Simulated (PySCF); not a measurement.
The aim was a calculation of C3H9Al, charge -1, doublet, geometry from GFN2-xTB (such geometries of metal compounds can be far from the true shape) (a state made from the parent by changing its charge; the spin is typed, not shown lowest) (in this run its highest filled SCF level lies above zero, so its values depend strongly on the basis, on diffuse functions most of all) with PBE/6-31G* (PySCF).

The PySCF input:
```python
from pyscf import gto, scf, dft

mol = gto.M(
    atom='''
Al   -0.317006    0.259676    0.465068
C    -1.207540   -1.446169   -0.339409
H    -0.652377   -1.914652   -1.165761
H    -2.213530   -1.244463   -0.737474
H    -1.344314   -2.239730    0.410732
C    -0.026401    1.505373   -1.182334
H     0.535416    1.053518   -2.013434
H     0.521688    2.423213   -0.920949
H    -0.976195    1.847507   -1.620503
C     1.606679   -0.364533    0.974913
H     2.232467    0.464343    1.338934
H     2.177697   -0.826922    0.155965
H     1.603800   -1.106631    1.787586
''',
    basis='6-31g*',
    charge=-1,
    spin=1,
    verbose=4,
)

mf = dft.UKS(mol)
mf.xc = 'pbe,'
mf.kernel()
```

What the program printed (banner, timings and long lists left out):

```
PySCF version 2.14.0

[INPUT] verbose = 4
[INPUT] num. atoms = 13
[INPUT] num. electrons = 41
[INPUT] charge = -1
[INPUT] spin (= nelec alpha-beta = 2S) = 1
[INPUT] symmetry False subgroup None
[INPUT] Mole.unit = angstrom
[INPUT] Symbol           X                Y                Z      unit          X                Y                Z       unit  Magmom
[INPUT]  1 Al    -0.317006000000   0.259676000000   0.465068000000 AA   -0.599054519844   0.490716521123   0.878851149299 Bohr   0.0
[INPUT]  2 C     -1.207540000000  -1.446169000000  -0.339409000000 AA   -2.281919884457  -2.732863339836  -0.641390054213 Bohr   0.0
[INPUT]  3 H     -0.652377000000  -1.914652000000  -1.165761000000 AA   -1.232813859965  -3.618167903851  -2.202969016699 Bohr   0.0
[INPUT]  4 H     -2.213530000000  -1.244463000000  -0.737474000000 AA   -4.182965468509  -2.351694242155  -1.393623883987 Bohr   0.0
[INPUT]  5 H     -1.344314000000  -2.239730000000   0.410732000000 AA   -2.540385285419  -4.232476292972   0.776170990595 Bohr   0.0
[INPUT]  6 C     -0.026401000000   1.505373000000  -1.182334000000 AA   -0.049890659415   2.844742685315  -2.234287447762 Bohr   0.0
[INPUT]  7 H      0.535416000000   1.053518000000  -2.013434000000 AA    1.011789602710   1.990860487300  -3.804838829888 Bohr   0.0
[INPUT]  8 H      0.521688000000   2.423213000000  -0.920949000000 AA    0.985847442472   4.579208911486  -1.740341384692 Bohr   0.0
[INPUT]  9 H     -0.976195000000   1.847507000000  -1.620503000000 AA   -1.844741194170   3.491282243217  -3.062306854036 Bohr   0.0
[INPUT] 10 C      1.606679000000  -0.364533000000   0.974913000000 AA    3.036183280090  -0.688867533366   1.842318565278 Bohr   0.0
[INPUT] 11 H      2.232467000000   0.464343000000   1.338934000000 AA    4.218751212129   0.877481097859   2.530218558868 Bohr   0.0
[INPUT] 12 H      2.177697000000  -0.826922000000   0.155965000000 AA    4.115250912287  -1.562656106378   0.294731135018 Bohr   0.0
[INPUT] 13 H      1.603800000000  -1.106631000000   1.787586000000 AA    3.030742758577  -2.091229510954   3.378047964107 Bohr   0.0

nuclear repulsion = 147.031689409656
number of shells = 44
number of NR pGTOs = 168
number of NR cGTOs = 78
basis = 6-31g*
ecp = {}

******** <class 'pyscf.dft.uks.UKS'> ********
method = UKS
initial guess = minao
damping factor = 0
level_shift factor = 0
DIIS = <class 'pyscf.scf.diis.CDIIS'>
diis_start_cycle = 1
diis_space = 8
diis_damp = 0
SCF conv_tol = 1e-09
SCF conv_tol_grad = None
SCF max_cycles = 50
direct_scf = True
direct_scf_tol = 1e-13
number electrons alpha = 21  beta = 20
XC library pyscf.dft.libxc version 7.1.2
    S. Lehtola, C. Steigemann, M. J. T. Oliveira, and M. A. L. Marques,  SoftwareX 7, 1–5 (2018)
XC functionals = pbe,
    J. P. Perdew, K. Burke, and M. Ernzerhof,  Phys. Rev. Lett. 77, 3865 (1996)
    J. P. Perdew, K. Burke, and M. Ernzerhof,  Phys. Rev. Lett. 78, 1396 (1997)
radial grids:
    Treutler-Ahlrichs [JCP 102, 346 (1995); DOI:10.1063/1.469408] (M4) radial grids

becke partition: Becke, JCP 88, 2547 (1988); DOI:10.1063/1.454033
pruning grids: <function nwchem_prune>
grids dens level: 3
symmetrized grids: False
atomic radii adjust function: <function treutler_atomic_radii_adjust>
small_rho_cutoff = 0
Set gradient conv threshold to 3.16228e-05
tot grids = 149808
init E= -360.150807772404

cycle= 1 E= -360.237358959595  delta_E= -0.0866  |g|= 0.63  |ddm|= 2.09
cycle= 2 E= -359.71441066634  delta_E= 0.523  |g|= 1.09  |ddm|= 2.31
cycle= 3 E= -360.46836414901  delta_E= -0.754  |g|= 0.051  |ddm|= 1.63
cycle= 4 E= -360.470215725635  delta_E= -0.00185  |g|= 0.0251  |ddm|= 0.165
cycle= 5 E= -360.470747129652  delta_E= -0.000531  |g|= 0.00211  |ddm|= 0.0551
cycle= 6 E= -360.470750236659  delta_E= -3.11e-06  |g|= 0.000697  |ddm|= 0.00505
cycle= 7 E= -360.47075059753  delta_E= -3.61e-07  |g|= 0.000127  |ddm|= 0.00155
cycle= 8 E= -360.470750617015  delta_E= -1.95e-08  |g|= 3.05e-05  |ddm|= 0.00039
cycle= 9 E= -360.470750618088  delta_E= -1.07e-09  |g|= 2.17e-05  |ddm|= 0.000104
cycle= 10 E= -360.470750618312  delta_E= -2.24e-10  |g|= 1.32e-05  |ddm|= 3.94e-05
Extra cycle  E= -360.470750618087  delta_E= 2.25e-10  |g|= 2.43e-05  |ddm|= 4.24e-05
converged SCF energy = -360.470750618087  <S^2> = 0.75298445  2S+1 = 2.0029822
```

Q: What went wrong, and how is it mended?

A: A comma was put behind the name, which keeps the exchange part alone. The run ends without an error, but with the wrong result: -360.47075 Eh against -361.80721 Eh for the correct input (838.6 kcal/mol). Signs: functional in use pbe, in place of pbe. Mend: 'pbe'.
```diff
 mf = dft.UKS(mol)
-mf.xc = 'pbe,'
+mf.xc = 'pbe'
 mf.kernel()
```
